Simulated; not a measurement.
Species: Np II. Configuration: [Rn] 5f4 6d1 7s1 (the NIST ground configuration). All-electron calculation, scalar-relativistic Kohn-Sham, PBE, spin-polarised, spherical densities, point nucleus; open shells are filled with parallel spins first (spin-orbit coupling, left out, can overturn this in heavy ions). Program: a radial shooting solver on a logarithmic mesh with Libxc functionals.

Radial electron density D(r) = 4 pi r^2 rho(r):

r (bohr),D(r) (e/bohr),spin D(r)
0.001635,43.08,0.000998
0.001903,51.15,0.00117
0.002233,60.73,0.00136
0.002621,71.32,0.00155
0.003076,82.69,0.00173
0.003609,94.47,0.00189
0.004235,106.1,0.00199
0.004931,116.3,0.00201
0.005786,125.3,0.00192
0.00679,131.7,0.00167
0.007968,134.7,0.00126
0.009351,134.0,0.000698
0.01089,130.4,0.0000625
0.01277,124.7,-0.000605
0.01499,119.7,-0.00111
0.01759,118.3,-0.00124
0.02065,123.2,-0.000831
0.02403,134.9,0.000107
0.0282,152.6,0.00152
0.0331,170.8,0.00302
0.03884,182.2,0.00424
0.04558,181.3,0.00530
0.05306,169.4,0.00739
0.06227,153.1,0.0137
0.07307,145.0,0.0295
0.08575,152.2,0.0617
0.1006,168.7,0.119
0.1181,176.8,0.213
0.1375,164.2,0.344
0.1613,135.0,0.523
0.1893,111.7,0.708
0.2222,111.0,0.819
0.2607,124.1,0.761
0.3035,126.5,0.525
0.3562,106.1,0.193
0.418,74.23,0.00193
0.4905,51.05,0.176
0.5756,42.49,0.797
0.6701,39.83,1.69
0.7864,34.28,2.64
0.9229,25.72,3.27
1.083,18.28,3.40
1.271,13.70,3.05
1.48,10.88,2.47
1.736,8.123,1.86
2.038,5.409,1.41
2.391,3.228,1.15
2.806,1.836,0.965
3.293,1.061,0.772
3.833,0.6318,0.553
4.498,0.3376,0.323
5.279,0.1532,0.151
6.195,0.05560,0.0554
7.27,0.01513,0.0151
8.463,0.003162,0.00316
9.932,0.0004094,0.000409

D(r) has 4 maxima, at r = 0.00836, 0.0417, 0.116, 0.287 bohr, and minima at 0.0170, 0.0737, 0.205 bohr, inside which lie 1.84, 10.84, 30.09 electrons.

The calculation behind this took 0.39 s of wall time on one thread of Arm Neoverse V2. The host was shared with other jobs, which can slow a run.
